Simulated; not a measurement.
Reaction (ligand exchange at a Ga–O bond): `C[O][Ga]([NH2])[OH]` + H–F → `C[O][Ga]([NH2])[F]` + H₂O

Gas-phase electronic energies from the program, PBE0-D4/def2-TZVP geometries. CCSD(T)/CBS adds triple-zeta CCSD(T) − MP2 to the extrapolated MP2 energy (def2 sets, frozen cores). This one scheme is used for every species. DFT in def2-TZVPP. B3LYP here is the variant with VWN-RPA as its local correlation; programs differ in this. For Ga outer-core shells are correlated without core-valence functions, which leaves a few kJ/mol of doubt a bond. Scalar relativity is left out up to krypton. Each species was taken in one conformer, which may not be the lowest.

`C[O][Ga]([NH2])[OH]`:

```xyz
11

C     0.473   -1.003   -1.778
O     0.246   -1.084   -0.390
Ga   -0.149    0.335    0.592
N    -0.299    0.152    2.387
O    -0.272    1.878   -0.297
H    -0.239   -1.646   -2.307
H     0.371    0.014   -2.174
H     1.484   -1.357   -2.008
H    -0.396   -0.770    2.778
H    -0.784    0.837    2.942
H    -0.435    2.644    0.255
```

H–F:

Cartesian coordinates in Å:
```
F -0.196 -0.245 0.336
H 0.196 0.245 -0.336
```

`C[O][Ga]([NH2])[F]`:

Z-matrix (Å, degrees):
```
C
O 1 1.411
H 1 1.095 2 109.5
H 1 1.095 2 109.5 3 -118.4
H 1 1.095 2 113.1 3 120.8
Ga 2 1.764 1 122.8 3 -120.0
F 6 1.755 2 116.4 1 -0.5
N 6 1.797 2 124.2 1 175.8
H 8 1.006 6 120.0 2 166.0
H 8 1.006 6 120.6 2 18.1
```

H₂O:

Z-matrix (Å, degrees):
```
O
H 1 0.960
H 1 0.960 2 105.1
```

```
             level  ΔE (kJ/mol)
           ωB97X-V        -37.5
           ωB97M-V        -36.4
               PBE        -36.9
              PBE0        -36.2
             B3LYP        -39.9
     HF/def2-TZVPP        -43.9
CCSD(T)/def2-TZVPP        -31.6
      HF/CBS(def2)        -45.3
```

Problem. What does CCSD(T)/CBS give? (Estimate.)

Solution. The calculation gave: -30.0 kJ/mol. The listed levels differ from it by -7.5, -6.4, -6.9, -6.2, -9.9, -13.9, -1.6, -15.3 kJ/mol.

Largest T1 diagnostic among the species: 0.013.

The D4 term adds +3.4 kJ/mol with B3LYP and +1.9 kJ/mol with PBE0; it sums over pairs of atoms, weighted by their polarisabilities, and B3LYP, whose exchange is more repulsive, gets the larger term. In def2-TZVPP, CCSD(T) changes the Hartree–Fock value by +12.3 kJ/mol (the triples alone add +1.5 kJ/mol) and MP2 changes it by +14.3 kJ/mol.

CCSD(T)/CBS has its own doubt, a few kJ/mol and more with outer-core shells, so smaller differences from it don't rank the levels.

Wall-clock times of runs on species here (2 to 11 atoms): B97M-V/def2-TZVPP single point (3 runs), 0.45 to 13 s each on 2 to 4 threads; PBE0-D4/def2-TZVP vibrational analysis (3 runs), 0.8 s to 3.4 min each on 2 to 4 threads; PBE0-D4/def2-TZVPP single point (4 runs), 0.15 to 4 s each on 2 to 4 threads; wB97X-V/def2-TZVPP single point (4 runs), 0.4 to 10 s each on 2 to 4 threads; wB97M-V/def2-TZVPP single point (4 runs), 0.55 to 15 s each on 2 to 4 threads; PBE0-D4/def2-TZVP relaxation (4 runs), 0.76 to 60 s each on 2 to 4 threads, plus one NVIDIA H100 GPU for one of the runs. They ran on AMD EPYC 7R13 or Arm Neoverse V1 (where recorded). Some hosts and some GPUs were shared, so the times are rough. The program was a development build.
